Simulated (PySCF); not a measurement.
Radial density of Hs⁶⁹⁺ (hassium, charge +69)

B3LYP, [Kr] 4d3, high-spin 4F determinant. Calculation: PySCF 2.14, in an uncontracted even-tempered set (17 s from 12 bohr⁻², ratio 2.5; 14 p from 16 bohr⁻², ratio 2.5; 8 d from 16 bohr⁻², ratio 2.5; 4 f from 66 bohr⁻², ratio 2.7; 3 g from 99 bohr⁻², ratio 2.7); the spin-free X2C one-electron Hamiltonian (Gaussian nucleus).

```csv
r (bohr),4πr²ρ (e/bohr),4πr²(ρα − ρβ)
0.0155,147.9,0.0822
0.0261,211.6,0.7296
0.0439,191.9,3.7987
0.0739,180.4,7.0301
0.124,154.8,0.0447
0.209,73.99,14.3065
0.352,20.50,5.7116
0.592,0.1286,0.0537
```

Densities and radii are taken from the X2C orbitals without a picture-change correction, which distorts them close to the nucleus.

Spin-orbit coupling is strong in this species (close to jj coupling), so the high-spin LS determinant is a model state, not a physical level.
